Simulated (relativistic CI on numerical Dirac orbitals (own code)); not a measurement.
## Rf16+: q coefficients and field-shift factors

Computed by Dirac-Coulomb-Breit CI, separate exchange-only KLI orbitals for each configuration, derivatives by finite differences, unscaled Slater integrals, QED left out (own radial code, finite nucleus).

Configurations in the expansion (outside the closed core [Xe] 4f14 5d10): 5f8 6s2, 5f10, 5f9 6s. The list is cut by size and lacks configurations that can hold low levels.

With x = (α/α₀)² − 1 an excitation energy changes as ω = ω₀ + qx; K = 2q/ω₀ is the relative enhancement. Terms are leading LS components, so labels can repeat. The field-shift factor is F = δν/δ⟨r²⟩ for the transition from the lowest level.

Lowest level 5f8 6s2 7F_6.

```tsv
Level	ω₀ (cm⁻¹)	q (cm⁻¹)	K	F (GHz/fm²)
5f8 6s2 5D_4	7927.3	-3922	-0.99	-1.5
5f8 6s2 7F_5	14317.0	17000	2.37	11.8
5f8 6s2 7F_2	18132.3	3889	0.429	4.28
5f8 6s2 7F_3	19783.1	16790	1.7	12.2
5f8 6s2 7F_0	24749.5	15480	1.25	11.8
5f8 6s2 7F_1	25097.4	20440	1.63	14.9
5f8 6s2 7F_6	28915.9	-379.4	-0.0262	3.03
5f8 6s2 7F_4	35619.6	13570	0.762	12.1
5f8 6s2 5L_10	39967.7	8657	0.433	10
5f8 6s2 5D_4	41106.1	19380	0.943	16.2
5f8 6s2 5H_7	41325.2	6564	0.318	8.82
5f8 6s2 5H_5	44152.3	11690	0.529	12
5f8 6s2 5L_8	45943.4	9152	0.398	10.9
5f8 6s2 7F_2	46195.0	19110	0.827	16.5
5f8 6s2 5G_3	46956.6	12290	0.523	12.7
5f8 6s2 5L_9	47568.2	12610	0.53	13.2
5f8 6s2 5L_6	49568.8	14920	0.602	14.6
5f8 6s2 5G_2	51295.7	14270	0.556	14.4
5f8 6s2 5G_5	51886.8	7533	0.29	10.4
5f8 6s2 3H_6	54676.6	17600	0.644	16.8
5f8 6s2 5I_7	55800.6	12240	0.439	13.9
5f8 6s2 3P_0	56522.9	18750	0.663	17.1
5f8 6s2 5F_4	57789.0	15790	0.547	15.8
```

At this charge energies of transitions that change n are usually good to better than 1 %, and those within a shell (Δn = 0) to a few per cent. Terms inside the open d or f shell come out 10 to 20 % too wide with unscaled integrals.
